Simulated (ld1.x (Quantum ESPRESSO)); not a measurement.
## An odd input for ld1.x (Quantum ESPRESSO) 7.5 (No (Z = 102))

Command:

```bash
ld1.x < No.in > No.out
```

Input:

```
&input
   title='No', zed=102., rel=1, dft='PBE', iswitch=3,
   config='[Rn] 5f13 6d1 7s2 7p0',
   nld=4, rlderiv=3.65, eminld=-7.0, emaxld=5.0, deld=0.02
 /
 &inputp
   pseudotype=3, lpaw=.true., tm=.true., lloc=-1, rcloc=12.0,
   nlcc=.true., new_core_ps=.true., rcore=0.60,
   which_augfun='BESSEL', rmatch_augfun=1.15,
   file_pseudopw='No.UPF', file_wfcaegen='ae.wfc', file_wfcncgen='nc.wfc', file_beta='beta', file_chi='chi', file_wfcusgen='us.wfc'
 /
8
6S  1  0   2.00   0.00  1.70  2.10  0.0
7S  2  0   2.00   0.00  1.70  2.10  0.0
6P  2  1   6.00   0.00  2.05  2.25  0.0
7P  3  1   0.00   0.00  2.05  2.25  0.0
6D  3  2   1.00   0.00  2.45  3.35  0.0
6D  3  2   0.00   0.55  2.45  3.35  0.0
5F  4  3  13.00   0.00  1.00  1.30  0.0
5F  4  3   0.00  -0.50  1.00  1.30  0.0
 &test
   configts(1)='5f13 6s2 6p6 6d1 7s2 7p0'
 /
```

Output (end):

```

     normalization and overlap integrals

     s(1S/1S) =  1.000000  <r> =   0.0116  <r2> =    0.0002  r(max) =   0.0066
     s(2S/2S) =  1.000000  <r> =   0.0486  <r2> =    0.0028  r(max) =   0.0408
     s(2P/2P) =  1.000000  <r> =   0.0469  <r2> =    0.0027  r(max) =   0.0360
     s(3S/3S) =  1.000000  <r> =   0.1258  <r2> =    0.0182  r(max) =   0.1165
     s(3P/3P) =  1.000000  <r> =   0.1329  <r2> =    0.0205  r(max) =   0.1225
     s(4S/4S) =  1.000000  <r> =   0.2698  <r2> =    0.0821  r(max) =   0.2592
     s(4P/4P) =  1.000000  <r> =   0.2959  <r2> =    0.0994  r(max) =   0.2830
     s(3D/3D) =  1.000000  <r> =   0.1216  <r2> =    0.0173  r(max) =   0.1003
     s(5S/5S) =  1.000000  <r> =   0.5445  <r2> =    0.3314  r(max) =   0.5221
     s(5P/5P) =  1.000000  <r> =   0.6208  <r2> =    0.4326  r(max) =   0.5916
     s(4D/4D) =  1.000000  <r> =   0.3056  <r2> =    0.1073  r(max) =   0.2830
     s(6S/6S) =  1.000000  <r> =   1.1926  <r2> =    1.5904  r(max) =   1.0915
     s(5D/5D) =  1.000000  <r> =   0.7146  <r2> =    0.5798  r(max) =   0.6538
     s(4F/4F) =  1.000000  <r> =   0.2945  <r2> =    0.1005  r(max) =   0.2435
     s(6P/6P) =  1.000000  <r> =   1.5316  <r2> =    2.6511  r(max) =   1.3331
     s(5F/5F) =  1.000000  <r> =   1.0189  <r2> =    1.2721  r(max) =   0.7788
     s(6D/6D) =  1.000000  <r> =   3.3023  <r2> =   13.8706  r(max) =   2.1437
     s(7S/7S) =  1.000000  <r> =   3.5202  <r2> =   14.1124  r(max) =   2.9669
     s(7P/7P) =  1.000000  <r> =   5.8626  <r2> =   40.1294  r(max) =   4.5953

     ------------------------ End of All-electron run ------------------------

     --------------------- Generating PAW atomic setup --------------------

      Generating local potential from pseudized AE potential:
      Matching radius rcloc =  12.0000

      Local pseudo, rcloc=11.882 Estimated cut-off energy=     0.89 Ry

      Computing core charge for nlcc:

       r > 0.61 : true rho core
      Core charge pseudized with two Bessel functions
      Integrated core pseudo-charge :  28.10
      Wfc-us  6S rcutus= 2.117  Estimated cut-off energy=    12.78 Ry

 %%%%%%%%%%%%%%%%%%%%%%%%%%%%%%%%%%%%%%%%%%%%%%%%%%%%%%%%%%%%%%%%%%%%%%%%%%%%%%
     Error in routine compute_chi (1):
     phi_in too large before r_c
 %%%%%%%%%%%%%%%%%%%%%%%%%%%%%%%%%%%%%%%%%%%%%%%%%%%%%%%%%%%%%%%%%%%%%%%%%%%%%%

     stopping ...
```

Q: This input was made by a single change from one that runs to its end. What was changed?

A: The change: rcloc set to 12.0 bohr. The program stops during the generation: "compute_chi: phi_in too large before r_c".

Timing: of two timed runs behind this (1 unconverged or failed), the shorter lasted 0.77 s of wall time and the longer 8.9 s, on one thread (processor not recorded).
